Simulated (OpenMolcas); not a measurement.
## Levels of Rn²⁺ by method

* Program: OpenMolcas 26.06
* Basis: ANO-RCC [11s10p9d6f4g]
* Scalar Hamiltonian: DKH2, point nucleus
* Active space: 6 electrons in 9 orbitals (RAS2 6s 6p; RAS3 6d, at most 2 electrons)
* State averaging: 2S+1 = 3 even, 3 roots; 2S+1 = 1 even, 6 roots; 2S+1 = 3 odd, 3 roots; 2S+1 = 1 odd, 3 roots
* Spin-orbit coupling: state interaction with AMFI integrals over the reference wave functions, term energies averaged over their components

Methods on the same reference wave functions:
A. RASSCF
B. SS-RASPT2, IPEA 0.25 Eh, imaginary shift 0.1 Eh (closed shells correlated: 5d)

Energies in cm⁻¹ above 6s² 6p⁴ ³P₂.

```json
{"Level": "6s² 6p⁴ ³P₂", "A": "0.0", "B": "0.0"}
{"Level": "6s² 6p⁴ ³P₀ [54 %]", "A": "11662", "B": "11500"}
{"Level": "6s² 6p⁴ ³P₁", "A": "26924", "B": "27360"}
{"Level": "6s² 6p⁴ ¹D₂", "A": "35076", "B": "33890"}
{"Level": "6s² 6p⁴ ¹S₀ [54 %]", "A": "67987", "B": "67700"}
```

From A to B the spin-free energies of the other terms of 6s² 6p⁴ shown, above ³P, scale by factors of 0.81 to 0.95.

The lowest spin-free term lies below A's lowest term by 0.541 hartree in B.

CASPT2 breaks the degeneracy within a term, and the mean is taken; among the terms shown or strongly mixed into the levels shown the widest spread is 70 cm-1 (6s² 6p⁴ ¹D, B). The run also gave levels led by 6s² 6p³ 6d, which use shells meant for correlation; these and all levels above them are left out. Spin-orbit splittings of 6p shells tend to come out small when the coupling is added on scalar orbitals. Only configurations of the active space appear. Levels that lie high or do not pair safely by name in every column are left out.

A share in square brackets marks a mixed level and gives the weight of the term that names it, the lowest over the columns.

Time and hardware: of two timed runs behind this, the shorter took 39 s of wall time and the longer 78 s, on one thread of Intel Xeon 6975P-C (Granite Rapids). Launch command: `OMP_NUM_THREADS=1 MOLCAS_MEM=2252 MOLCAS_PROJECT=a pymolcas a.inp > a.log`. The hosts were shared, so the times are rough.
